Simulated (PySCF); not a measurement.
# NQR parameters of Pt(CS)3(CO) ([O+]#[C-]->[Pt](<-[C-]#[S+])(<-[C-]#[S+])<-[C-]#[S+], C4OPtS3)

Geometry:
```tsv
atom	x (Å)	y (Å)	z (Å)
Pt1	-0.001	-0.026	0.004
C2	-0.061	-0.059	1.938
S3	-0.063	-0.021	3.482
C4	1.829	-0.067	-0.617
S5	3.302	-0.027	-1.081
C6	-0.907	1.531	-0.699
S7	-1.573	2.818	-1.235
C8	-0.936	-1.649	-0.697
O9	-1.457	-2.569	-1.119
```

Calculated values (PySCF 2.14 with density-fitted X2C routines): field gradients with picture change, PBE0/pcSseg-1 (x2c-TZVPall-2c with s functions decontracted on Pt, pcSseg-1 with s functions decontracted on S), 2c X2C, spin–orbit coupling included (SNSO), isolated molecule, Gaussian nuclear model, structure from PBE0-D3(BJ)/def2-SVP.

Quadrupole moments (barn): 33S -0.0678, 17O -0.02558.

Question: Give Vzz, the asymmetry η and eQq/h.

Answer: 
```json
{"nucleus": "33S", "atoms": "S3/S5/S7", "Vzz (au)": "0.215", "η": "0.54", "eQq/h (MHz)": "-3.42"}
{"nucleus": "17O", "atoms": "O9", "Vzz (au)": "-0.315", "η": "0.01", "eQq/h (MHz)": "1.89"}
```

Question: What do the heavy atoms' gradients become without picture change?

Answer: 
```tsv
atoms	with picture change	without
Pt1	1.798	2.219
```

Vzz in au. Without picture change the untransformed operator acts on decoupled orbitals, whose amplitude near the nucleus is too large.

The PySCF run behind this (9 atoms in its input) needed 29 min of wall time on one thread of Arm Neoverse N1, with a peak memory of 2.2 GiB. The host was shared, so the time is rough.
